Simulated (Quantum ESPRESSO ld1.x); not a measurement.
Ca5+, configuration [Ne] 3s2 3p3. All-electron calculation, scalar-relativistic Kohn-Sham, LDA (Slater exchange, VWN5 correlation), spin-polarised, spherical densities, point nucleus; open shells are filled with parallel spins first. Program: ld1.x of Quantum ESPRESSO 7.5.

Normalised radial functions P(r) = r R(r), r in bohr:

r         3s down
0.0045     0.0838
0.005675   0.1029
0.007157   0.1256
0.009025   0.1519
0.01138    0.1818
0.01435    0.2145
0.0181     0.2486
0.02283    0.2812
0.02879    0.3078
0.03631    0.3218
0.04579    0.3145
0.05774    0.2757
0.07282    0.1953
0.09184    0.0676
0.1158    -0.1037
0.1461    -0.2985
0.1842    -0.4756
0.2323    -0.5753
0.293     -0.5336
0.3695    -0.3105
0.4659     0.0776
0.5876     0.5375
0.741      0.9192
0.9345     1.0825
1.179      0.9790
1.486      0.6888
1.874      0.3685
2.364      0.1429
2.981      0.0375
3.759      0.0061

3s down: eigenvalue -113.30 eV, 2 radial nodes at r = 0.101, 0.447 bohr, <r> = 1.08 bohr, 90 % of the charge inside 1.59 bohr.

The calculation behind this needed 0.64 s of wall time on one thread (processor not recorded).
